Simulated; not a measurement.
Computed with an electronic-structure code on PBE0-D4/def2-TZVP structures; ΔE is electronic, products minus reactants. CCSD(T)/CBS adds triple-zeta CCSD(T) − MP2 to the extrapolated MP2 energy (def2 sets, frozen cores). DFT in def2-TZVPP. B3LYP here is the variant with VWN-RPA as its local correlation; programs differ in this. One conformer a species, not always the lowest.

Consider the ligand exchange at the Si–O bond: `CCO[SiH2]Cl` + `S[SiH](Cl)Cl` → `Cl[SiH2]S[SiH](Cl)Cl` + `CCO`.

| level | ΔE (kJ/mol) |
| --- | --- |
| B2PLYP | 50.9 |
| B3LYP | 53.5 |
| CCSD(T)/def2-TZVPP | 46.9 |
| MP2/def2-QZVPP | 40.5 |

Question: What does CCSD(T)/CBS give? (An estimate is asked.)

Answer: the program gave: +42.4 kJ/mol. The listed levels differ from it by 8.5, 11.1, 4.5, -1.9 kJ/mol.

Largest T1 diagnostic among the species: 0.010.

The D4 term adds −11.2 kJ/mol with B3LYP and −6.3 kJ/mol with PBE0; it sums over pairs of atoms, weighted by their polarisabilities, and B3LYP, whose exchange is more repulsive, gets the larger term. In def2-TZVPP, CCSD(T) changes the Hartree–Fock value by −19.8 kJ/mol (the triples alone add −4.1 kJ/mol) and MP2 changes it by −24.2 kJ/mol.

CCSD(T)/CBS has its own doubt, a few kJ/mol and more with outer-core shells, so smaller differences from it don't rank the levels.

Wall times of runs on species here (6 to 12 atoms): PBE0-D4/def2-TZVPP single point (4 runs), 2.2 to 8.5 s each on 2 to 4 threads, plus one NVIDIA H100 GPU for one of the runs; PBE0-D4/def2-TZVP vibrational analysis (3 runs), 63 s to 5.1 min each on 2 to 4 threads. They ran on AMD EPYC 7R13 or Arm Neoverse N1 (where recorded). Some hosts and some GPUs were shared, so the times are rough. The program was a development build.
